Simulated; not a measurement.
Reactions of `CCC=CN`.

Program: an electronic-structure code. Geometries: PBE0-D4/def2-TZVP. ΔE: electronic, gas phase. CBS: MP2 limit from def2 TZ/QZ plus the TZ coupled-cluster correction, frozen cores. This one scheme is used for every species. Double bonds are as drawn, so ΔE can hold a change between cis and trans. Functionals use def2-TZVPP. For Se outer-core shells are correlated without core-valence functions, which leaves a few kJ/mol of doubt a bond. Scalar relativity is left out up to krypton. One conformer a species, not always the lowest.

```json
{"reaction": "`CC/C=C/N` + `CC[Se][SiH3]` → `CC[Se][SiH2]C` + `C/C=C/N`", "ωB97M-V (kJ/mol)": "-48", "r2SCAN-D4 (kJ/mol)": "-49", "PBE-D4 (kJ/mol)": "-48", "HF/CBS(def2) (kJ/mol)": "-38", "CCSD(T)/CBS(def2) (kJ/mol)": "-46"}
{"reaction": "`CC/C=C/N` + `C=O` → `N/C=C/C=O` + ethane", "ωB97M-V (kJ/mol)": "-73", "r2SCAN-D4 (kJ/mol)": "-92", "PBE-D4 (kJ/mol)": "-89", "HF/CBS(def2) (kJ/mol)": "-72", "CCSD(T)/CBS(def2) (kJ/mol)": "-65"}
{"reaction": "`CC/C=C/N` + `B[Si](F)(F)F` → `CB[Si](F)(F)F` + `C/C=C/N`", "ωB97M-V (kJ/mol)": "-60", "r2SCAN-D4 (kJ/mol)": "-65", "PBE-D4 (kJ/mol)": "-67", "HF/CBS(def2) (kJ/mol)": "-47", "CCSD(T)/CBS(def2) (kJ/mol)": "-55"}
{"reaction": "`CC/C=C/N` + CH₄ → `C/C=C/N` + ethane", "ωB97M-V (kJ/mol)": "8", "r2SCAN-D4 (kJ/mol)": "9", "PBE-D4 (kJ/mol)": "8", "HF/CBS(def2) (kJ/mol)": "3", "CCSD(T)/CBS(def2) (kJ/mol)": "9"}
```

Largest T1 diagnostic: 0.016, for `N/C=C/C=O`.

Wall times of runs on species here (4 to 15 atoms): PBE-D4/def2-TZVPP single point (10 runs), 0.3 to 6 s each on 2 to 4 threads, plus one NVIDIA H100 GPU for one of the runs; PBE0-D4/def2-TZVP vibrational analysis (8 runs), 1.7 s to 3.2 min each on 2 to 4 threads. They ran on various AMD EPYC and Arm Neoverse processors (where recorded). Some hosts and some GPUs were shared with other jobs. The program was a development build.
